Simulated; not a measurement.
1,2-elimination

Start structure (CH3BClF, closed shell), relaxed at PBE0-D4/def2-TZVP:

B1  (-0.396, -0.616, -0.380)
Cl2  (-0.031, -0.883, -2.082)
C3  (0.280, 0.522, 0.432)
H4  (1.354, 0.323, 0.514)
F5  (-1.266, -1.442, 0.168)
H6  (-0.133, 0.617, 1.437)
H7  (0.192, 1.478, -0.089)
(Å)

The step: CH₃BClF ([CH3][B]([F])[Cl]) → CH₂BF ([CH2][B][F]) + HCl; bonds formed: Cl2–H4; bonds broken: B1–Cl2, C3–H4. Program: an electronic-structure code. Basis: def2-TZVPP and def2-QZVPP. Cores are frozen in the correlated methods. Extrapolation: Hartree–Fock as exp(−7.88 √X), correlation as X^−2.97. Energies below are by CCSD(T) at an estimated basis limit (MP2 extrapolated from triple and quadruple zeta, plus CCSD(T) − MP2 in triple zeta).

Q: What are the electronic barrier and the energy of the step, from the start structure to the end structure? (To be estimated.)

A: Computed: Barrier 83.69 kcal/mol; step energy 75.42 kcal/mol (uphill); reverse barrier, their difference, 8.27 kcal/mol. Barrier and step energy count from the start structure, the reverse barrier from the end structure.

The saddle point: One imaginary mode of 380i cm⁻¹.
| pair | start (Å) | saddle (Å) | end (Å) |
| --- | --- | --- | --- |
| Cl2–H4 | 3.18 | 1.38 | 1.32 |
| B1–Cl2 | 1.76 | 2.37 | 3.69 |
| C3–H4 | 1.10 | 1.86 | 2.05 |

Zero-point energy (harmonic, PBE0-D4): ZPE is 27.89 kcal/mol at the start and 23.57 kcal/mol at the saddle, so the barrier goes from 83.69 to 79.37 kcal/mol.

No T1 diagnostic of these runs exceeds 0.013.

Labels in which every atom is bracketed show which atoms are joined, not bond orders.

For scale, one of the runs: CCSD(T)/def2-TZVPP, 177 basis functions, launched by `dft run in.yaml --threads 2 --pin off --events-out ev --progress --plain --max-ram 4352MiB`. Time: 47 s of wall clock on 2 CPU threads of an Arm Neoverse V1; the host was shared. Peak host memory: 1.7 GiB.
